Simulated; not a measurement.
Values are calculated unless marked as measured or tabulated.
Task: The mean radii <r> (bohr) of the occupied orbitals of an atom or ion are listed with their occupations. Code: a radial shooting solver on a logarithmic mesh with Libxc functionals. Model: scalar-relativistic Kohn-Sham, r2SCAN, spin-polarised, spherical densities, finite nucleus; meta-GGA in the generalised Kohn-Sham scheme; Fermi nuclear charge, rms radius of each element as measured or else 0.836 A^(1/3) + 0.57 fm.

| orbital | occ. | <r> |
|---|---|---|
| 1s | 2 | 0.01433 |
| 2s | 2 | 0.06020 |
| 2p | 6 | 0.05562 |
| 3s | 2 | 0.1552 |
| 3p | 6 | 0.1587 |
| 3d | 10 | 0.1443 |
| 4s | 2 | 0.3376 |
| 4p | 6 | 0.3621 |
| 4d | 10 | 0.3772 |
| 4f | 14 | 0.3789 |
| 5s | 2 | 0.7161 |
| 5p | 6 | 0.8054 |
| 5d | 10 | 0.9609 |
| 6s | 2 | 1.604 |
| 6p | 6 | 1.958 |
| 7s | 2 | 3.984 |

Name the element and its charge. Open shells, if any, are filled with parallel spins first.

Result: Z = 89, actinium, charge +1: Ac+ in [Rn] 7s2. The 1s radius gives Z: for a bare nucleus <r> = (2 gamma + 1)/(2Z) with gamma = sqrt(1 - (Z/c)^2), 0.01416 bohr for Z = 89, and screening makes it slightly larger (0.01433 here). The occupations add up to 88, and the charge is Z minus that.

The calculation behind this took 0.31 s of wall time on one thread (processor not recorded).
